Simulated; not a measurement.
# Energy profile

The step: C₂H₈AlNO ([CH3][NH][Al]([CH3])[OH]) → CH₃AlO ([CH3][Al][O]) + CH₅N ([CH3][NH2]) (still joined by a long Al–N bond); bonds formed: N2–H5; bonds broken: O4–H5; bonds weakened to dative contacts: Al1–N2 (atoms numbered as in the saddle structure below).

```xyz
13
angstrom
Al 0.4676 -0.5277 0.9020
N -0.5467 1.0013 0.2313
C -0.2981 1.6340 -1.0599
O 1.1745 0.5723 1.9051
H 0.2210 1.2825 1.1062
C 0.3116 -2.3475 0.2513
H -1.5095 1.1249 0.5203
H 0.7745 1.6124 -1.2665
H -0.6120 2.6809 -1.0635
H -0.8108 1.1160 -1.8753
H 0.4648 -2.3931 -0.8311
H -0.6830 -2.7538 0.4555
H 1.0462 -3.0023 0.7246
```

Electronic energies by CCSD(T) at an estimated basis limit (MP2 extrapolated from triple and quadruple zeta, plus CCSD(T) − MP2 in triple zeta), on PBE0-D4/def2-TZVP structures; C2H8AlNO, singlet; no counterpoise correction. Basis: def2-TZVPP and def2-QZVPP; cores frozen in the correlated methods. Extrapolation: Hartree–Fock as exp(−7.88 √X), correlation as X^−2.97.

(1) Give the profile in kJ/mol, counted from the start structure. (To be estimated.)

T1 diagnostic: at most 0.024.

Results:

(1) Computed:
```json
{"point": "start structure", "kJ/mol": "0.0"}
{"point": "saddle", "kJ/mol": "212.1"}
{"point": "end structure", "kJ/mol": "183.2"}
{"point": "separated: CH3AlO (linked as [CH3][Al][O]; Al1, O4, C6, H11, H12, H13; singlet) + CH5N (linked as [CH3][NH2]; N2, C3, H5, H7, H8, H9, H10; singlet)", "kJ/mol": "312.7"}
```

For scale, one of the runs: CCSD(T)/def2-TZVPP, 278 basis functions, launched by `dft run in.yaml --threads 8 --pin off --events-out ev --progress --plain --max-ram 19148MiB`. Hardware: 8 CPU threads of a Oxide Virtual Turin-like, shared host. Wall time 69 s; peak host memory 7.9 GiB.
